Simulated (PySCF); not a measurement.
**Field gradients at the hydrogen positions**

Compound: In(SeMe2)Cl3, C2H6Cl3InSe.
Z-matrix (Å and degrees, PBE0-D3(BJ)/def2-SVP geometry), rows numbered from 1:
```
In
Se  1  2.7279
C   2  1.9410  1   95.91
C   2  1.9434  1   92.45  3   -99.50
H   3  1.0986  2  108.80  1   -41.06
H   3  1.0968  2  109.18  1  -163.49
H   3  1.0981  2  106.55  1    77.48
H   4  1.0985  2  108.82  1    49.31
H   4  1.0968  2  109.30  1   171.74
H   4  1.0984  2  106.20  1   -68.72
Cl  1  2.3426  2  105.55  3   -74.89
Cl  1  2.3507  2   97.45  3   158.48
Cl  1  2.3714  2   95.87  3    43.66
```

Level: PBE0/pcSseg-1 (def2-TZVP on In) (PySCF, non-relativistic but for the core potentials past Kr); Q(2H) = 0.00286 b; rigid geometry, the same for H and D, with no vibrational averaging.

Question: What are Vzz, η and χzz (234.96 MHz × Q × Vzz) at all hydrogens?

Answer: 
| atom | bonded to | bond length (Å) | Vzz (au) | η | χzz (kHz) |
| --- | --- | --- | --- | --- | --- |
| H5 | C3 | 1.099 | 0.2778 | 0.04 | 187 |
| H6 | C3 | 1.097 | 0.2945 | 0.04 | 198 |
| H7 | C3 | 1.098 | 0.2895 | 0.05 | 195 |
| H8 | C4 | 1.098 | 0.2807 | 0.04 | 189 |
| H9 | C4 | 1.097 | 0.2948 | 0.04 | 198 |
| H10 | C4 | 1.098 | 0.2856 | 0.05 | 192 |

Question: A static deuteron (I = 1) shows a doublet split by (3/2)χ, (3/4)χ(1 + η) and (3/4)χ(1 − η) with the field along z, y and x of the gradient. What are these for H7?

Answer: With |χ| = 194.6 kHz and η = 0.050: 292, 153 and 139 kHz, to first order and without motion.

Isolated species at its PBE0-D3(BJ)/def2-SVP geometry, gas phase. Atoms past krypton carry effective core potentials; spin–orbit coupling is left out. The calculation is non-relativistic apart from the core potentials, for selenium too. These gradients aren't converged with respect to the basis.

The PBE0/pcSseg-1 In:def2-TZVP NMR shielding run behind this (13 atoms in its input) took 77 s of wall time on one thread of Arm Neoverse V1, with a peak memory of 1.3 GiB. The host was shared with other jobs, which can slow a run.
